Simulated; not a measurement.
Neutral einsteinium, 99 electrons, occupied as [Rn] 5f11 7s2. Calculated with a radial shooting solver on a logarithmic mesh with Libxc functionals: scalar-relativistic Kohn-Sham, LDA (Slater exchange, Perdew-Zunger correlation), spin-polarised, spherical densities, point nucleus; open shells are filled with parallel spins first (spin-orbit coupling, left out, can overturn this in heavy ions).

Local quantities along the radius. ELF = 1/(1 + alpha^2) is the electron localisation function; alpha = (tau - tau_W)/tau_unif compares the Pauli kinetic energy density with that of the uniform gas (summed over spins); 4 pi r^2 rho is in e/bohr. tau is taken from the large components.

r (bohr)	ELF	alpha	4 pi r^2 rho
0.001393	0.999	0.02422	48.66
0.001949	0.999	0.03201	69.05
0.002728	0.998	0.04571	93.65
0.003848	0.995	0.07321	119.9
0.005385	0.983	0.1325	140.0
0.007535	0.928	0.2791	146.8
0.01054	0.701	0.6530	138.1
0.01475	0.378	1.282	127.4
0.02065	0.392	1.246	140.5
0.02889	0.667	0.7071	180.6
0.04043	0.732	0.6056	198.0
0.05657	0.445	1.118	166.8
0.07917	0.426	1.160	166.9
0.1117	0.700	0.6543	193.5
0.1563	0.419	1.177	140.6
0.2187	0.486	1.029	133.6
0.306	0.702	0.6521	129.6
0.4282	0.320	1.457	62.18
0.5992	0.580	0.8509	49.94
0.8384	0.540	0.9232	35.25
1.173	0.454	1.097	18.96
1.642	0.501	0.9985	9.253
2.297	0.248	1.742	3.062
3.215	0.180	2.137	1.061
4.535	0.670	0.7013	0.4455
6.346	0.899	0.3343	0.1068
8.88	0.794	0.5094	0.009163
12.43	0.126	2.638	0.0002078

On this mesh the ELF has minima near r = 0.017, 0.067, 0.18, 0.43, 0.99, 2.7 bohr, which separate the shells, and maxima near 0.034 (0.74), 0.11 (0.70), 0.31 (0.70), 0.71 (0.63), 1.4 (0.50), 6.3 (0.90).

Self-consistent cycle (total energy in hartree, residual of the potential): 1: -33812.24466, 1e+01; 2: -33816.39686, 7e+00; 3: -33815.29002, 2e+00; 4: -33814.68846, 3e-01; 5: -33814.68064, 1e-01; 6: -33814.69142, 9e-03; 7: -33814.69253, 4e-04; 8: -33814.69254, 9e-04; 9: -33814.69255, 9e-05; 10: -33814.69255, 2e-05; 11: -33814.69255, 6e-06; 12: -33814.69255, 5e-07; 13: -33814.69255, 1e-07; 14: -33814.69255, 5e-08; 15: -33814.69255, 4e-09.

Cost: the run behind this took 0.56 s on one thread (processor not recorded).
